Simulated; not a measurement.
Someone proposes this structure and relaxes it. SbBr3 (intended: SMILES [Br][Sb]([Br])[Br]), positions of Sb1 and Br2 exchanged.

```xyz
4

Sb     0.5202    -2.1271    -0.3279
Br     0.0047     0.0023     0.9802
Br     1.5833     1.5106    -0.3387
Br    -2.1082     0.6143    -0.3136
```
Charge 0, spin multiplicity 1.

Calculation: B3LYP (VWN5)/def2-TZVP with def2 ECPs, restricted.

After 14 energy evaluations the energy has fallen by 22.3 kcal/mol and it keeps the bonding that the shown geometry already has, which is not the intended one. The end point (C2v): minimum.

Final geometry:
```xyz
4

Sb     0.5214    -2.1323     0.0282
Br    -0.0600     0.2444    -0.0035
Br     2.3022     1.5617    -0.0296
Br    -2.7636     0.3263     0.0049
```

Another start of this set ends 123.0 kcal/mol lower at this level (the intended structure, SMILES [Br][Sb]([Br])[Br]; C3v). Bonds are judged by distance (1.2 times the sum of covalent radii, 1.32 for bridging hydrogen, 1.5 where pieces are held stiffly; atoms across a flat four-ring of two O, N, S or halogen bridges, and doubly bridged s-block atoms, are not joined).
